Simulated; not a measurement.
Reaction (cleavage of the Si–Si bond): `F[SiH2][SiH]1C[SiH2]1` + `BN` → `BN[SiH2]F` + `C1[SiH2][SiH2]1`

Calculated with an electronic-structure code (gas phase, PBE0-D4/def2-TZVP geometries, no zero-point term in ΔE). CCSD(T)/CBS adds triple-zeta CCSD(T) − MP2 to the extrapolated MP2 energy (def2 sets, frozen cores). This one scheme is used for every species. DFT in def2-TZVPP. B3LYP here is the variant with VWN-RPA as its local correlation; programs differ in this. One conformer a species, not always the lowest.

| level | ΔE (eV) |
| --- | --- |
| PBE0-D4 | -0.38 |
| ωB97M-V | -0.57 |
| r2SCAN | -0.46 |
| B3LYP | -0.51 |
| SCS-MP2/def2-TZVPP | -0.63 |
| HF/def2-QZVPP | -0.77 |
| SCS-MP2/def2-QZVPP | -0.63 |
| CCSD/CBS(def2) | -0.58 |

Q: What does CCSD(T)/CBS give? (Best estimate.)

A: the program gave: -0.54 eV. The listed levels differ from it by 0.16, -0.03, 0.08, 0.03, -0.09, -0.23, -0.09, -0.04 eV.

Largest T1 diagnostic among the species: 0.013.

In def2-TZVPP, CCSD(T) changes the Hartree–Fock value by +0.21 eV (the triples alone add +0.04 eV) and MP2 changes it by +0.16 eV. From PBE to PBE0 (25 % exact exchange), in def2-TZVPP and without D4, ΔE moves by −0.09 eV.

CCSD(T)/CBS has its own doubt, a few kJ/mol and more with outer-core shells, so smaller differences from it don't rank the levels.

Wall-clock times of runs on species here (6 to 12 atoms): PBE0-D4/def2-TZVPP single point (4 runs), 0.65 to 3.7 s each on 2 to 4 threads; PBE0-D4/def2-TZVP vibrational analysis (3 runs), 9 to 92 s each on 2 threads. They ran on AMD EPYC 7B13 or Arm Neoverse V2 (where recorded). Some hosts were shared, and the program was a development build.
